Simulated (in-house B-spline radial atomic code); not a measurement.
Se⁺. Computed with a B-spline radial atomic code. Model: all-electron spherical atom, spin shells full or empty, radial basis limit, no spin-orbit coupling: exact exchange with a local potential (Slater, KLI or optimised effective potential, whose far tail is KLI's), no correlation.

Exchange potential has not reached -1/r at the last radius.

The run also made RPA and GW results, which its time includes.

The Slater potential averages the orbital exchange potentials with the orbital densities as weights, KLI adds orbital constants, and the optimised effective potential minimises the exact-exchange energy among local potentials. So their energies lie above Hartree-Fock in the order OEP, KLI, Slater. All fall off as −1/r, unlike LDA and GGA exchange.

Command:
```bash
python run_gw.py task.json out
```
Settings (lengths in bohr, energies in hartree):
```
Z                      34
electrons              33
configuration          [Ar] 3d10 4s2 4p3
hamiltonian            nr
method                 kli
lmax                   9
spin_polarised         True
box_radius             23.78
intervals              76
```

Time taken, with all properties: 3.9 s on 1 thread of Intel(R) Xeon(R) 6975P-C (Granite Rapids), with other jobs on the host.

Given: hamiltonian non-relativistic; mean-field start exchange-only KLI.

Computed: energy above Hartree-Fock 14.035 millihartree; virial ratio -E/T less 1 0.000578.

```csv
radius (bohr),r times exchange potential up (hartree bohr),r times exchange potential down (hartree bohr)
0.00147,-0.039241,-0.039196
0.00184,-0.049058,-0.049002
0.0023,-0.061215,-0.061145
0.00287,-0.076178,-0.076091
0.00359,-0.094897,-0.094788
0.00448,-0.1177,-0.11756
0.0056,-0.14577,-0.1456
0.007,-0.17973,-0.17951
0.00875,-0.22019,-0.21992
0.0109,-0.26655,-0.26621
0.0137,-0.32101,-0.32058
0.0171,-0.37785,-0.37731
0.0213,-0.43428,-0.43358
0.0267,-0.48614,-0.48521
0.0333,-0.52271,-0.52146
0.0416,-0.53794,-0.53618
0.052,-0.53336,-0.53071
0.065,-0.53842,-0.53442
0.0813,-0.60385,-0.5986
0.102,-0.73071,-0.72488
0.127,-0.85569,-0.84981
0.159,-0.93249,-0.92702
0.198,-0.92276,-0.91819
0.248,?,?
0.31,-0.88649,-0.87587
0.387,-1.1092,-1.0923
0.483,-1.3188,-1.3014
0.604,-1.3958,-1.3834
0.755,-1.3032,-1.2991
0.943,-1.0946,-1.0866
1.18,-0.9885,-0.86243
1.47,-1.1346,-0.8085
1.84,?,?
2.3,-1.3665,-0.95644
2.88,-1.3351,-0.98808
3.59,-1.2542,-0.99777
4.49,-1.1691,-0.9998
```

Q: What belongs in the row 0.248?

A: r times exchange potential up (hartree bohr): -0.84822; r times exchange potential down (hartree bohr): -0.84361.

Q: What belongs in the row 1.84?

A: r times exchange potential up (hartree bohr): -1.3011; r times exchange potential down (hartree bohr): -0.88779.

| occupied | level (hartree) | Hartree-Fock level (hartree) |
| --- | --- | --- |
| 1s up | -452.41 | -461.26 |
| 1s down | -452.36 | -461.24 |
| 2s up | -57.948 | -61.052 |
| 2s down | -57.916 | -61.046 |
| 2p up | -52.095 | -54.655 |
| 2p down | -52.057 | -54.642 |
| 3s up | -8.2304 | -9.322 |
| 3s down | -8.2027 | -9.2996 |
| 3p up | ? | ? |
| 3p down | -6.1793 | -7.0232 |
| 3d up | ? | ? |
| 3d down | -2.5924 | -3.0196 |
| 4s up | -1.179 | -1.322 |
| 4s down | -1.011 | -1.0118 |
| 4p up | -0.78475 | -0.78726 |

Q: What belongs in the row 3p up?

A: level (hartree): -6.2088; Hartree-Fock level (hartree): -7.0542.

Q: What belongs in the row 3d up?

A: level (hartree): -2.6273; Hartree-Fock level (hartree): -3.0351.

| empty | level (hartree) |
| --- | --- |
| 4p down | -0.62397 |
| 5s up | -0.36004 |
| 4d up | -0.3207 |
| 5s down | -0.31218 |
| 5p up | ? |
| 4d down | -0.24058 |
| 5p down | -0.23578 |

Q: What belongs in the row 5p up?

A: level (hartree): -0.26978.

The highest level, 4p up, differs from Hartree-Fock by +0.069 eV and the deepest, 1s up, by +241 eV: a local potential can match the highest level but can't give each shell its own exchange.
